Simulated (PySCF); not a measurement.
CH$_{3}$BeFO, singlet, at a GFN2-xTB geometry (such geometries of metal compounds can be far from the true shape).

PySCF was given this input:
```python
from pyscf import gto, scf, mcscf, mp
import numpy

mol = gto.M(
    atom='''
Be   -0.50170052    0.21775493    0.59373805
F    -1.37139021    0.54353564    1.62744781
O     0.34935493   -0.12746198   -0.41553657
C     1.20617691   -0.49362905   -1.43003884
H     1.57146220    0.39576392   -1.95304373
H     2.06092456   -1.03979844   -1.01878504
H     0.68502638   -1.13733582   -2.14562809
''',
    basis='def2-svp',
    verbose=3,
)

mf = scf.RHF(mol)
mf.kernel()
mc = mcscf.CASSCF(mf, 6, 6)
mc.fix_spin_(ss=0.0)
noons, natorbs = mcscf.addons.make_natural_orbitals(mp.MP2(mf).run())
mc.kernel(natorbs)
occ = numpy.linalg.eigvalsh(mc.fcisolver.make_rdm1(mc.ci, mc.ncas, mc.nelecas))[::-1]
ss = mc.fcisolver.spin_square(mc.ci, mc.ncas, mc.nelecas)[0]
print('natural occupations', occ.round(4), ' <S^2>', round(ss, 4))
```

**Question.** Estimate the SCF-reference Mulliken (on the basis functions themselves) charges in atom order that PySCF with CASSCF(6,6)/def2-SVP returns for this input.

**Answer.** Be1 0.95, F2 -0.54, O3 -0.76, C4 0.29, H5 0.02, H6 0.02, H7 0.02

**Question.** What is the computed SCF-reference dipole moment (CASSCF(6,6)/def2-SVP)?

**Answer.** 2.67 D

**Question.** Predict the nuclear repulsion energy from CASSCF(6,6)/def2-SVP.

**Answer.** 90.8124 Eh

**Question.** Estimate the number of basis functions that CASSCF(6,6)/def2-SVP returns for this input.

**Answer.** 66

**Question.** What total energy does CASSCF(6,6)/def2-SVP give?

**Answer.** -228.5804 Eh
